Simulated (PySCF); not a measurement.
**What settings do to a single point of Gd(NC)3**

The sound run of Gd(NC)3 (singlet in the valence; each metal's 4f electrons, 7 of them, lie in its core potential, out of spins and levels) uses PySCF 2.14.0, RKS r2SCAN, Gd lcecp-1-SVP with ECP53, N def2-SVP, C def2-SVP; non-relativistic Hamiltonian with scalar-relativistic core potentials where named; density fitting; no spin-orbit coupling, grid (50, 194), threshold 1e-8 Eh and 55 cycles, at the relaxed geometry:

```xyz
7

Gd    0.0000    0.0000    0.0000
N     2.2317    0.0000    0.0000
C     3.4228    0.0000    0.0000
N    -1.1158    1.9327    0.0000
C    -1.7114    2.9643    0.0000
N    -1.1159   -1.9327    0.0000
C    -1.7114   -2.9642    0.0000
```

There Gd1 has a Mulliken charge of 1.40 e and the dipole about the centre of mass is 0.00 D. Each run below changes one thing and starts from free metal ions and neutral atoms unless it says otherwise; with 55 cycles, smearing, a level shift and second-order steps follow where DIIS fails, and their cycles count. Energy shifts count from the sound run. On f atoms grids over 110 angular points are at least (60, 302).

| change | outcome | cycles | energy shift (eV) | largest force component (eV/Å) | charge on Gd1 (e) | dipole about the centre of mass (D) |
| --- | --- | --- | --- | --- | --- | --- |
| all coordinates × 1.12 | converged | 9 | 3.62 | 9.52 | 1.50 | 0.00 |
| grid (40, 110) | converged | 9 | 0.0117 | 0.22 | 1.40 | 0.01 |
| cycle limit 5 | not converged | 5 | – | – | – | – |
| start from the bare core Hamiltonian, limit 88 cycles | converged | 17 | 0.0000 | 0.00 | 1.40 | 0.00 |

(1) How does the run with this change end: threshold 0.001?

Forces carry noise of the integration grid, about 0.01 to 0.03 eV/Å.

No frequency check is given that shows the relaxed geometry to be a minimum. An lcecp potential fixes the number of 4f electrons, so in runs with it no electron can move into or out of that shell.

## Answers

(1) outcome converged, cycles 5, energy shift (eV) 0.0049, largest force component (eV/Å) 0.09, charge on Gd1 (e) 1.38, dipole about the centre of mass (D) 0.00.

Time and hardware: 7 timed runs behind this (inputs of 7 atoms; 1 unconverged or failed) lasted 1.8 to 24 s of wall time each (median 4.6 s), on 2 threads of AMD EPYC 9R45 (Zen 5). The hosts were shared with other jobs.
